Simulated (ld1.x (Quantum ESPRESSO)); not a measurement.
## Fr: variants of one TM potential

Base potential:

- Element: Fr (Z = 87)
- Generator: ld1.x (Quantum ESPRESSO) 7.5
- Type: norm-conserving Troullier–Martins (Kleinman–Bylander form)
- Functional: PBE
- Relativity: non-relativistic
- Frozen core: [Rn]
- Valence charge: 1
- Reference configuration: 6d0 7s0.75 7p0.25
- Partial waves: 7s (bound): rc 3.25 bohr; 7p (bound): rc 4.20 bohr; 6d (bound, empty): rc 4.20 bohr
- Local potential: the d channel
- Core correction: none

Cutoffs, loose and tight: the cutoffs (Ry, on a coarse ladder) from which the occupation-weighted sum of valence levels, in a spherical-Bessel basis at the reference potential, stays within 10 and 1 mRy of its value at 400 Ry. They do not see the model core or the augmentation charge, which bear on the density cutoff. Test errors are all-electron minus pseudo excitation energies from the reference, over the configurations 6d0 7s1 7p0; 6d0 7s0.5 7p0; 6d0 7s0 7p1; 6d1 7s0 7p0; 6d0.5 7s0.5 7p0. A dash means not determined; rows that change the core or the reference have their own tests.

A true bound ghost makes a file unfit for plane-wave use even where its test errors are small: the radial tests pick states by their node count and pass the ghost by.

```csv
change,outcome,"cutoff, loose","cutoff, tight",bound ghosts,largest test error (meV)
base,generated,8 Ry,18 Ry,s,+359
core correction a·sin(br)/r model core inside 1.52 bohr,generated,8 Ry,18 Ry,s,-13
core correction a·sin(br)/r model core inside 1.92 bohr,generated,8 Ry,18 Ry,s,-13
core correction a·sin(br)/r model core inside 2.18 bohr,generated,8 Ry,18 Ry,s,-13
core correction a·sin(br)/r model core inside 2.58 bohr,generated,8 Ry,18 Ry,s,-13
core correction a·sin(br)/r model core inside 2.92 bohr,generated,8 Ry,18 Ry,s,-12
core correction a·sin(br)/r model core inside 3.54 bohr,generated,8 Ry,18 Ry,s,+8.4
core correction a·sin(br)/r model core inside 3.94 bohr,generated,8 Ry,18 Ry,s,+14
```

Run times: 8 timed runs behind this took 2.4 to 4.2 s of wall time each (median 2.5 s), on one thread (processor not recorded).
